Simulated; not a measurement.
`CC[O][AlH][I]`, charge 0, multiplicity 1.

Question: Give a relaxed structure at PBE0-D4/def2-TZVP (the Gaussian-basis code of the program). (Estimate.)

Answer: the program gave:
Z-matrix (Å, degrees):
```
C
C 1 1.511
H 1 1.093 2 110.8
H 1 1.093 2 110.4 3 119.8
H 1 1.092 2 110.6 3 -120.2
O 2 1.406 1 111.0 3 63.2
H 2 1.098 1 109.9 3 -59.5
H 2 1.096 1 110.0 3 -177.4
Al 6 1.674 2 135.9 1 -103.9
I 9 2.474 6 118.2 2 -1.6
H 9 1.566 6 119.7 2 178.6
```
This is one stationary point; other conformers may exist.

Wall time of a run on this molecule (11 atoms): PBE0-D4/def2-TZVP relaxation, 98 s. It ran on 4 threads of Arm Neoverse V1. The host was shared, so the time is rough. The program was a development build.
